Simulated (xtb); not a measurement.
IK, charge +1, doublet, at a GFN2-xTB geometry (such geometries of metal compounds can be far from the true shape) (a state made from the parent by changing its charge; the spin is typed, not shown lowest); GFN2-xTB with ALPB(water) run with xtb.

A correct input:

xtb was given this input:
```
$ xtb mol.xyz --gfn 2 --chrg 1 --uhf 1 --alpb water --json

# file mol.xyz
2

K     -0.00000000    -0.00000000    -2.72907542
I      0.00000000     0.00000000     0.97834779
```

It converges to -3.69416 Eh.

Edit:
```diff
 # file mol.xyz
-2
+3
```

Task: Predict the outcome of the edited job.

Result: The first line of the XYZ file counts one atom too many. The program stops before any SCF cycle: `-1- Error: Atom number missmatch in xyz file`.

Edit:
```diff
-$ xtb mol.xyz --gfn 2 --chrg 1 --uhf 1 --alpb water --json
+$ xtb mol.xyz --gfn 2 --chrg 1 --uhf 2 --alpb water --json
```

Task: What does the program do after this edit?

Result: --uhf was given the multiplicity, not the number of unpaired electrons. The program accepts it and gives the same energy as the correct input, -3.69416 Eh, so here the slip does no harm.

Edit:
```diff
-$ xtb mol.xyz --gfn 2 --chrg 1 --uhf 1 --alpb water --json
+$ xtb mol.xyz --gfn 3 --chrg 1 --uhf 1 --alpb water --json
```

Task: What does the program do after this edit?

Result: --gfn 3 names no method. The program accepts it and gives the same energy as the correct input, -3.69416 Eh, so here the slip does no harm.

Edit:
```diff
-K     -0.00000000    -0.00000000    -2.72907542
-I      0.00000000     0.00000000     0.97834779
+K    -0.00000000   -0.00000000   -5.15720512
+I     0.00000000    0.00000000    1.84880938
```

Task: Predict the outcome of the edited job.

Result: Coordinates in bohr were typed where the program reads ångström. The run ends without an error, but with the wrong result: -3.68762 Eh against -3.69416 Eh for the correct input (4.10 kcal/mol). Signs: gap 0.37 eV in place of 2.84 eV.
